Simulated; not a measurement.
Am V, configuration [Rn] 5f4.5 6f0.5 (fractional occupations, a model configuration).

Method: scalar-relativistic Kohn-Sham, exchange-only r2SCAN, spin-polarised, spherical densities, finite nucleus; open shells are filled with parallel spins first (spin-orbit coupling, left out, can overturn this in heavy ions); meta-GGA in the generalised Kohn-Sham scheme; Fermi nuclear charge, rms radius 5.9048 fm; computed with a radial shooting solver on a logarithmic mesh with Libxc functionals.

Energy parts (hartree):
total: -30360.5802
kinetic: 36160.9879
electron-nucleus: -77114.3314
Hartree: 11085.6843
exchange: -492.9210

Orbitals (lengths in bohr, moments of r in powers of bohr; <r^-3> diverges for s and p1/2; r(90%) holds 90 % of the orbital's charge):
orbital,occ.,eigenvalue (hartree),r(90%),<r>,<r^-3>
1s down,1,-4615.297,0.0242,0.01301,-
1s up,1,-4615.297,0.0242,0.01301,-
2s down,1,-876.5882,0.0854,0.05458,-
2s up,1,-876.5878,0.0854,0.05458,-
2p down,3,-720.5056,0.0840,0.05131,54530
2p up,3,-720.5055,0.0840,0.05132,54530
3s up,1,-225.5679,0.207,0.1408,-
3s down,1,-225.5371,0.207,0.1408,-
3p up,3,-182.4195,0.218,0.1458,13420
3p down,3,-182.3872,0.218,0.1458,13430
3d up,5,-146.6214,0.206,0.1329,1443
3d down,5,-146.5969,0.206,0.1329,1443
4s up,1,-60.22131,0.434,0.3039,-
4s down,1,-60.20644,0.434,0.3039,-
4p up,3,-46.08618,0.474,0.3284,3594
4p down,3,-46.07632,0.474,0.3284,3591
4d up,5,-32.39601,0.503,0.3403,355.0
4d down,5,-32.38363,0.502,0.3403,354.7
4f up,7,-18.15209,0.515,0.3339,80.24
4f down,7,-18.12578,0.515,0.3338,80.21
5s up,1,-15.00096,0.886,0.6289,-
5s down,1,-14.90461,0.883,0.6267,-
5p up,3,-10.58704,1.00,0.7072,867.9
5p down,3,-10.45331,1.000,0.7043,880.4
5d up,5,-6.01723,1.19,0.8197,72.04
5d down,5,-5.85266,1.19,0.8169,73.17
6s up,1,-3.58705,1.89,1.343,-
6s down,1,-3.45123,1.93,1.362,-
6p up,3,-2.42866,2.27,1.601,164.4
6p down,3,-2.33282,2.31,1.627,154.7
5f up,4.5,-1.80376,1.79,1.155,8.943
5f down,0,-1.63618,1.84,1.174,8.815
6f up,0.5,-0.60335,5.81,4.047,0.6083

The highest occupied level is 6f up at -16.418 eV. The configuration is held as typed, so some empty levels lie below it. Summed over all electrons, <r^2> = 54.09 bohr^2, which gives a Langevin (diamagnetic) susceptibility term of -42.8 x 10^-6 cm^3/mol. The spin density at the nucleus is -9.8 e/bohr^3 (1s 0.1, 2s -1.2, 3s -24.6, 4s 30.9, 5s -108.0, 6s 93.0). Spin moment in Bohr magnetons: 5.

Time and hardware: the run behind this took 0.38 s (wall time) on one thread (processor not recorded).
